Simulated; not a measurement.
A further run on Cu(py)(NH2) (C5H7CuN2).

```yaml
crystal:
  periodic: [false, false, false]
  atoms:
    - {symbol: Cu, position_ang: [-0.095032, -0.007320, -2.158170]}
    - {symbol: N, position_ang: [-0.048755, 0.000611, -0.243034]}
    - {symbol: C, position_ang: [0.013222, 1.160163, 0.442930]}
    - {symbol: C, position_ang: [0.051647, 1.208091, 1.833343]}
    - {symbol: C, position_ang: [0.026155, 0.011774, 2.553681]}
    - {symbol: C, position_ang: [-0.038793, -1.190206, 1.845355]}
    - {symbol: C, position_ang: [-0.074002, -1.153377, 0.454518]}
    - {symbol: H, position_ang: [0.032334, 2.074689, -0.153935]}
    - {symbol: H, position_ang: [0.100696, 2.174221, 2.338960]}
    - {symbol: H, position_ang: [0.054316, 0.016168, 3.645665]}
    - {symbol: H, position_ang: [-0.062441, -2.152193, 2.360608]}
    - {symbol: H, position_ang: [-0.124039, -2.072624, -0.133229]}
    - {symbol: N, position_ang: [-0.253445, -0.010180, -3.977890]}
    - {symbol: H, position_ang: [0.239789, 0.778122, -4.408423]}
    - {symbol: H, position_ang: [0.178339, -0.837929, -4.400379]}
basis:
  gaussian: {orbitals: STO-3G}
magnetization: {spin_polarized: true, initial_magnetization: 2}
hamiltonian: {xc: {name: B3LYP}}
accuracy: high
output: {forces: true}
```

```sh
$ dft run in.yaml --threads 2 --pin off --events-out ev --progress --plain --max-ram 32768MiB --backend cpu
```

It prints (some lines left out):

```
Functional definition: B3LYP
1230 factors; integrals over basis functions are off by at most 2.1e-8 eV
mean field evaluation 1: about -51567.0630 eV, gradient 1.5e2 eV
mean field evaluation 2: about -51058.7233 eV, gradient 1.7e2 eV
mean field evaluation 4: about -52161.9445 eV, gradient 9.1e1 eV
mean field evaluation 8: about -52286.4658 eV, gradient 4.5e1 eV
mean field evaluation 16: about -52301.4068 eV, gradient 3.1e-1 eV
mean field evaluation 32: about -52302.0829 eV, gradient 6.2e-2 eV
mean field evaluation 64: about -52302.0841 eV, gradient 3.9e-8 eV
mean field evaluation 96: about -52302.0285 eV, gradient 3.2e-2 eV
mean field -52302.08413754 eV, -1922.0661404288 hartree, gradient 1.0e-8 eV, S^2 2.996514; 7 other end points of the search recorded, 0 dependent functions left out
reference -52302.08418297 eV, -1922.0661420981 hartree; 41, 39 occupied and 19, 21 virtual orbitals, 1230 factors
Total energy: -52302.08418297 eV, -1922.0661420981 hartree
Atom 0 at    -0.095032    -0.007320    -2.158170 Å, force    -0.392409     0.011345    -0.405469 eV/Å
Atom 1 at    -0.048755     0.000611    -0.243034 Å, force    -0.232036    -0.031497    -8.378241 eV/Å
Atom 2 at     0.013222     1.160163     0.442930 Å, force     0.199033     3.907128     2.563096 eV/Å
Atom 3 at     0.051647     1.208091     1.833343 Å, force    -0.003169     0.577289    -0.862517 eV/Å
Atom 4 at     0.026155     0.011774     2.553681 Å, force     0.035675     0.006847     1.605392 eV/Å
Atom 5 at    -0.038793    -1.190206     1.845355 Å, force    -0.046727    -0.583820    -0.857252 eV/Å
Atom 6 at    -0.074002    -1.153377     0.454518 Å, force    -0.094910    -3.886195     2.601773 eV/Å
Atom 7 at     0.032334     2.074689    -0.153935 Å, force     0.003543     0.113388    -0.110805 eV/Å
Atom 8 at     0.100696     2.174221     2.338960 Å, force     0.016391     0.226928     0.046545 eV/Å
Atom 9 at     0.054316     0.016168     3.645665 Å, force     0.001999     0.000778     0.148656 eV/Å
Atom 10 at    -0.062441    -2.152193     2.360608 Å, force    -0.000750    -0.226977     0.048733 eV/Å
Atom 11 at    -0.124039    -2.072624    -0.133229 Å, force    -0.005104    -0.114727    -0.109476 eV/Å
Atom 12 at    -0.253445    -0.010180    -3.977890 Å, force     0.253459     0.014819     4.969336 eV/Å
Atom 13 at     0.239789     0.778122    -4.408423 Å, force     0.173284     1.059454    -0.635608 eV/Å
Atom 14 at     0.178339    -0.837929    -4.400379 Å, force     0.091721    -1.074758    -0.624164 eV/Å
Dipole moment:     0.202938    -0.006547     0.176054 e Å
```

Run time 88 s (2 threads of AMD EPYC 7R13 on a shared host).

B3LYP takes the VWN-RPA correlation. The charge 0 triplet is spin-contaminated (final ⟨S²⟩ up to 3.00, 2.00 for a pure state).
